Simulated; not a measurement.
Reactions of `N[CH2][GeH2][SiH3]`.

Isolated molecules relaxed with PBE0-D4/def2-TZVP; ΔE leaves out vibrations. CCSD(T)/CBS adds triple-zeta CCSD(T) − MP2 to the extrapolated MP2 energy (def2 sets, frozen cores). This one scheme is used for every species. DFT in def2-TZVPP. B3LYP here is the variant with VWN-RPA as its local correlation; programs differ in this. def2 core potentials past Kr. For Ge, Sn outer-core shells are correlated without core-valence functions, which leaves a few kJ/mol of doubt a bond. Scalar relativity is left out up to krypton. One conformer a species, not always the lowest.

```
                                                                       reaction  CCSD(T)/CBS(def2) (kJ/mol)
                        `N[CH2][GeH2][SiH3]` + H₂O → `O[CH2][GeH2][SiH3]` + NH₃                          24
                            `N[CH2][GeH2][SiH3]` + H₂ → `[SiH3][GeH3]` + CH₃NH₂                           ?
                               `N[CH2][GeH2][SiH3]` → `N[CH2][GeH3]` + `[SiH2]`                           ?
                              `N[CH2][GeH2][SiH3]` + H₂ → `N[CH2][GeH3]` + SiH₄                           0
                        `N[CH2][GeH2][SiH3]` + H₂S → `[SiH3][GeH2][CH2]S` + NH₃                         -38
                                   `N[CH2][GeH2][SiH3]` → `[GeH2]` + `NC[SiH3]`                         182
                        `N[CH2][GeH2][SiH3]` + NH₃ → `N[CH2][GeH2][NH2]` + SiH₄                           ?
                       `N[CH2][GeH2][SiH3]` + H₂O → `[OH][GeH2][SiH3]` + CH₃NH₂                         -30
`N[CH2][GeH2][SiH3]` + `N=[CH][SnH3]` → `[SiH3]/N=[CH]\[SnH3]` + `N[CH2][GeH3]`                         -14
                                `N[CH2][GeH2][SiH3]` → `[NH2][GeH2][CH2][SiH3]`                         -82
```

**Question.** Fill in the missing values. (Estimate.)

**Answer.** The program gave: `N[CH2][GeH2][SiH3]` + H₂ → `[SiH3][GeH3]` + CH₃NH₂: -39.2 kJ/mol; `N[CH2][GeH2][SiH3]` → `N[CH2][GeH3]` + `[SiH2]`: +255.6 kJ/mol; `N[CH2][GeH2][SiH3]` + NH₃ → `N[CH2][GeH2][NH2]` + SiH₄: +19.1 kJ/mol.

Largest T1 diagnostic: 0.015, for `[SiH3]/N=[CH]\[SnH3]`.

Wall times of runs on species here (2 to 13 atoms): PBE0-D4/def2-TZVPP single point (19 runs), 0.05 to 4.4 s each; PBE0-D4/def2-TZVP vibrational analysis (14 runs), 0.15 s to 4.1 min each; PBE0-D4/def2-TZVP relaxation (19 runs), 0.15 to 84 s each; CCSD(T)/def2-TZVPP single point (19 runs), 0.1 s to 5.2 min each. They ran on 2 to 4 threads of various AMD EPYC, Arm Neoverse and Intel Xeon processors (where recorded). Some hosts were shared, and the program was a development build.
